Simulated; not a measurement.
System: H₂F₂, net charge 0, singlet state. 
Coordinates optimised at B3LYP-D3(BJ)/def2-TZVP:
```
F
H 1 0.9278
H 1 1.8048 2 113.32
F 3 0.9318 1 165.24 2 0.00
```

Basis-set convergence of Hartree-Fock and CCSD(T) correlation energies (hartree) with the program. Cores are frozen in the correlated levels unless marked. No spin-orbit coupling. No relativistic terms.

```
basis        functions       E(HF)  E(corr, CCSD(T))
-----------  ---------  ----------  ----------------
aug-cc-pVDZ         64  -200.07196          -0.46294
aug-cc-pVTZ        138  -200.12688          -0.57988
aug-cc-pVQZ        252  -200.14178          -0.62037
```

Extrapolating the two largest sets (X = 3 and 4) as X^-3: E(corr) = (64·(-0.62037) - 27·(-0.57988))/37 = -0.6499 Eh, an estimate of the basis-set limit. The largest set recovers 95.5 % of it, the smallest 71.2 %.
